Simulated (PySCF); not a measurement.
Isomers of C6H9FN2Si.

All values: PBE0/pcSseg-1 (PySCF) at GFN2-xTB geometries, gas phase, one conformer each.

**Question.** Rank by the highest Hirshfeld charge on any atom, highest value first.
A. `[CH2:1]=[C:2]([n:3]1[cH:4][cH:5][cH:6][cH:7]1)[Si@@H:8]([NH2:9])[F:10]` with C1–C2–N3–C4 -156°, C1–C2–Si8–N9 -126°, C2–Si8–N9–H -50° and 164°
B. `[CH3:1][NH:2][Si@H:3]([F:4])[c:5]1[cH:6][cH:7][cH:8][cH:9][n:10]1` with C1–N2–Si3–F4 -64°, N2–Si3–C5–C6 157°
C. `[CH2:1]=[CH:2][CH2:3][n:4]1[n:5][c:6]([F:7])[cH:8][c:9]1[SiH3:10]` with C1–C2–C3–N4 125°, C2–C3–N4–N5 104°
D. `[N:1]#[C:2][C@@H:3]1[CH2:4][CH2:5][NH:6][SiH2:7]/[C:8]1=[CH:9]/[F:10]` with C2–C3–C4–C5 -55°, C3–C4–C5–N6 -64°, C4–C5–N6–Si7 52°, C5–N6–Si7–C8 -35°

**Answer.** A (+0.451 e), B (+0.437 e), D (+0.363 e), C (+0.311 e).

**Question.** Rank by the highest IAO charge on any atom, highest value first.
A. `[N:1]#[C:2][C@@H:3]1[CH2:4][CH2:5][NH:6][SiH2:7]/[C:8]1=[CH:9]/[F:10]` with C2–C3–C4–C5 -55°, C3–C4–C5–N6 -64°, C4–C5–N6–Si7 52°, C5–N6–Si7–C8 -35°
B. `[CH3:1][NH:2][Si@H:3]([F:4])[c:5]1[cH:6][cH:7][cH:8][cH:9][n:10]1` with C1–N2–Si3–F4 -64°, N2–Si3–C5–C6 157°
C. `[F:1][c:2]1[cH:3][c:4]([SiH3:5])[n:6]([CH:7]2[CH2:8][CH2:9]2)[n:10]1` with C4–N6–C7–C8 141°

**Answer.** B (+1.292 e), A (+0.898 e), C (+0.597 e).

**Question.** Rank by the lowest IAO charge on any atom, highest value first.
A. `[N:1]#[C:2][C@@H:3]1[CH2:4][CH2:5][NH:6][SiH2:7]/[C:8]1=[CH:9]/[F:10]` with C2–C3–C4–C5 -55°, C3–C4–C5–N6 -64°, C4–C5–N6–Si7 52°, C5–N6–Si7–C8 -35°
B. `[F:1][c:2]1[cH:3][c:4]([SiH3:5])[n:6]([CH:7]2[CH2:8][CH2:9]2)[n:10]1` with C4–N6–C7–C8 141°
C. `[CH2:1]=[C:2]([n:3]1[cH:4][cH:5][cH:6][cH:7]1)[Si@@H:8]([NH2:9])[F:10]` with C1–C2–N3–C4 -156°, C1–C2–Si8–N9 -126°, C2–Si8–N9–H -50° and 164°

**Answer.** B (-0.296 e), A (-0.687 e), C (-0.850 e).

All values together:

```csv
SMILES,μ (D),HOMO (eV),LUMO (eV),lowest IAO charge (e),highest IAO charge (e),lowest Hirshfeld charge (e),highest Hirshfeld charge (e)
CN[Si@H](F)c1ccccn1,2.22,-6.85,-1.11,-0.678 (N),+1.292 (Si),-0.242 (N),+0.437 (Si)
N#C[C@@H]1CCN[SiH2]/C1=C/F,3.87,-7.09,-0.48,-0.687 (N),+0.898 (Si),-0.245 (N),+0.363 (Si)
C=CCn1nc(F)cc1[SiH3],3.57,-7.19,-0.33,-0.309 (C),+0.600 (Si),-0.163 (N),+0.311 (Si)
Fc1cc([SiH3])n(C2CC2)n1,3.33,-6.89,-0.33,-0.296 (C),+0.597 (Si),-0.142 (N),+0.317 (Si)
C=C(n1cccc1)[Si@@H](N)F,1.33,-6.48,-0.75,-0.850 (N),+1.307 (Si),-0.315 (N),+0.451 (Si)
```

Conformers: `[CH3:1][NH:2][Si@H:3]([F:4])[c:5]1[cH:6][cH:7][cH:8][cH:9][n:10]1` with C1–N2–Si3–F4 -64°, N2–Si3–C5–C6 157°; `[N:1]#[C:2][C@@H:3]1[CH2:4][CH2:5][NH:6][SiH2:7]/[C:8]1=[CH:9]/[F:10]` with C2–C3–C4–C5 -55°, C3–C4–C5–N6 -64°, C4–C5–N6–Si7 52°, C5–N6–Si7–C8 -35°; `[CH2:1]=[CH:2][CH2:3][n:4]1[n:5][c:6]([F:7])[cH:8][c:9]1[SiH3:10]` with C1–C2–C3–N4 125°, C2–C3–N4–N5 104°; `[F:1][c:2]1[cH:3][c:4]([SiH3:5])[n:6]([CH:7]2[CH2:8][CH2:9]2)[n:10]1` with C4–N6–C7–C8 141°; `[CH2:1]=[C:2]([n:3]1[cH:4][cH:5][cH:6][cH:7]1)[Si@@H:8]([NH2:9])[F:10]` with C1–C2–N3–C4 -156°, C1–C2–Si8–N9 -126°, C2–Si8–N9–H -50° and 164°.

Cost: 5 timed runs behind this (PBE0/pcSseg-1 NMR shielding; inputs of 19 atoms) took 47 to 86 s of wall time each (median 55 s), on one thread of various Arm Neoverse processors. The hosts were shared, so the times are rough.
